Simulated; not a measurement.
Bi V, 79 electrons, occupied as [Xe] 4f14 5d10 6d1 (not the ground configuration). Calculated with a radial shooting solver on a logarithmic mesh with Libxc functionals: scalar-relativistic Kohn-Sham, PBE, spin-polarised, spherical densities, point nucleus; open shells are filled with parallel spins first (spin-orbit coupling, left out, can overturn this in heavy ions).

Unscreened Slater integrals over Kohn-Sham orbitals (cm^-1). They are taken over the spin-up orbitals.

| integral | value |
|---|---|
| F0(6d,6d) | 62454 |
| F2(6d,6d) | 34418 |
| F4(6d,6d) | 23647 |
| F0(6d,5d) | 78501 |
| F2(6d,5d) | 19542 |
| F4(6d,5d) | 8913.9 |
| G0(6d,5d) | 4363.4 |
| G2(6d,5d) | 5691.7 |
| G4(6d,5d) | 4774.5 |
| F0(6d,5p) | 80429 |
| F2(6d,5p) | 16047 |
| G1(6d,5p) | 7891.9 |
| G3(6d,5p) | 5747.3 |
| F0(6d,4f) | 84216 |
| F2(6d,4f) | 7731.5 |
| F4(6d,4f) | 3181.8 |
| G1(6d,4f) | 1920.8 |
| G3(6d,4f) | 2013.8 |
| G5(6d,4f) | 1679.1 |
| F0(5d,5d) | 165240 |
| F2(5d,5d) | 87274 |
| F4(5d,5d) | 58656 |
| F0(5d,5p) | 182720 |
| F2(5d,5p) | 93488 |
| G1(5d,5p) | 114540 |
| G3(5d,5p) | 71588 |
| F0(5d,4f) | 211480 |
| F2(5d,4f) | 52484 |
| F4(5d,4f) | 24806 |
| G1(5d,4f) | 15789 |
| G3(5d,4f) | 15736 |
| G5(5d,4f) | 12857 |
| F0(5p,5p) | 208670 |
| F2(5p,5p) | 112770 |
| F0(5p,4f) | 257370 |
| F2(5p,4f) | 79537 |
| G2(5p,4f) | 27531 |
| G4(5p,4f) | 24120 |
| F0(4f,4f) | 453790 |
| F2(4f,4f) | 228920 |
| F4(4f,4f) | 146590 |
| F6(4f,4f) | 106360 |

Derived for the open shells (J is the average intra-shell exchange parameter used in DFT+U). 6d: Racah B = F2/49 - 5 F4/441 = 434.3 cm^-1, C = 35 F4/441 = 1877 cm^-1, C/B = 4.32, F4/F2 = 0.687, J = (F2 + F4)/14 = 4148 cm^-1.

Timing: the calculation behind this took 0.31 s of wall time on one thread (processor not recorded).
